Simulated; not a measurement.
Computed with an electronic-structure code on PBE0-D4/def2-TZVP structures; ΔE is electronic, products minus reactants. CCSD(T)/CBS adds triple-zeta CCSD(T) − MP2 to the extrapolated MP2 energy (def2 sets, frozen cores). DFT in def2-TZVPP. One conformer a species, not always the lowest.

`BN[SiH2]O` + `CN([SiH3])[SiH2]F` → `BN[SiH2]F` + `CN([SiH3])[SiH2]O`  (redistribution)

| species | r2SCAN energy (Eh) |
| --- | --- |
| `BN[SiH2]O` | -447.99182 |
| `CN([SiH3])[SiH2]F` | -776.55067 |
| `BN[SiH2]F` | -472.03219 |
| `CN([SiH3])[SiH2]O` | -752.50789 |

Problem. Work out ΔE.

Solution. ΔE = (-472.03219) + (-752.50789) − (-447.99182) − (-776.55067) = 0.00241 Eh = +1.5 kcal/mol. CCSD(T)/CBS gives +1.5 kcal/mol.

Largest T1 diagnostic among the species: 0.012.

Wall-clock times of runs on species here: PBE0-D4/def2-TZVP vibrational analysis (2 runs), 92 s to 1.7 min each. They ran on 2 threads of Arm Neoverse V2. Shared hosts; development build.
